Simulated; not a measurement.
The numbers below are computed, except where a source is named.
Q: The mean radii <r> (bohr) of the occupied orbitals of an atom or ion are listed with their occupations. Level of theory: scalar-relativistic Kohn-Sham, LDA (Slater exchange, Perdew-Wang correlation), spin-polarised, spherical densities, finite nucleus; Fermi nuclear charge, rms radius of each element as measured or else 0.836 A^(1/3) + 0.57 fm (a radial shooting solver on a logarithmic mesh with Libxc functionals).

| orbital | occ. | <r> |
|---|---|---|
| 1s up | 1 | 0.01530 |
| 1s down | 1 | 0.01530 |
| 2s up | 1 | 0.06435 |
| 2s down | 1 | 0.06435 |
| 2p up | 3 | 0.05884 |
| 2p down | 3 | 0.05884 |
| 3s up | 1 | 0.1661 |
| 3s down | 1 | 0.1661 |
| 3p up | 3 | 0.1686 |
| 3p down | 3 | 0.1686 |
| 3d up | 5 | 0.1529 |
| 3d down | 5 | 0.1529 |
| 4s up | 1 | 0.3636 |
| 4s down | 1 | 0.3636 |
| 4p up | 3 | 0.3887 |
| 4p down | 3 | 0.3887 |
| 4d up | 5 | 0.4066 |
| 4d down | 5 | 0.4066 |
| 4f up | 7 | 0.4178 |
| 4f down | 7 | 0.4178 |
| 5s up | 1 | 0.7881 |
| 5s down | 1 | 0.7881 |
| 5p up | 3 | 0.8948 |
| 5p down | 3 | 0.8945 |
| 5d up | 5 | 1.124 |
| 5d down | 5 | 1.122 |
| 6s up | 1 | 1.950 |
| 6s down | 1 | 1.947 |
| 6p up | 3 | 2.620 |
| 6p down | 2 | 2.639 |

Name the element and its charge.

A: Z = 85, astatine, charge 0: At in [Hg] 6p(up 3, down 2). The 1s radius gives Z: for a bare nucleus <r> = (2 gamma + 1)/(2Z) with gamma = sqrt(1 - (Z/c)^2), 0.01511 bohr for Z = 85, and screening makes it slightly larger (0.01530 here). The occupations add up to 85, and the charge is Z minus that.

Cost: the run behind this took 0.31 s (wall time) on one thread (processor not recorded).
